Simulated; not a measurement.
Problem. The mean radii <r> (bohr) of the occupied orbitals of an atom or ion are listed with their occupations. All-electron calculation, non-relativistic Kohn-Sham, exchange-only B88, spin-polarised, spherical densities, point nucleus. Program: a radial shooting solver on a logarithmic mesh with Libxc functionals.

orbital  occ.      <r>
1s          2  0.01739
2s          2  0.07292
2p          6  0.06153
3s          2   0.1823
3p          6   0.1731
3d         10   0.1503
4s          2   0.3904
4p          6   0.3905
4d         10   0.3878
4f         14   0.3760
5s          2   0.7500

Name the element and its charge. Open shells, if any, are filled with parallel spins first.

Solution. Z = 87, francium, charge +25: Fr25+ in [Kr] 4d10 4f14 5s2. The 1s radius gives Z: for a bare nucleus <r> = 1.5/Z, 0.01724 bohr for Z = 87, and screening makes it slightly larger (0.01739 here). The occupations add up to 62, and the charge is Z minus that.

Run time: the calculation behind this took 0.32 s of wall time on one thread (processor not recorded).
